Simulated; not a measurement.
Harmonic frequencies (cm⁻¹) at PBE0-D4/def2-TZVP from the program: 44, 104, 118, 348, 387, 543, 578, 586, 632, 649, 654, 761, 822, 851, 871, 883, 963, 1034, 1841, 2150, 2156, 2183, 2251, 2273.

Which molecule is it?
A. `FBC[SiH3]`
B. `[GeH3]/[N]=C1\O[SiH2]1`
C. `FC[S][AlH2]`
D. `C[N]1B[SiH2][AlH]1`

B.

Wall times of runs on species here: PBE0-D4/def2-TZVP vibrational analysis (4 runs), 44 s to 3.2 min each. They ran on 2 to 4 threads of AMD EPYC 9R45 or Arm Neoverse V1 (where recorded). Some shared hosts; development build.
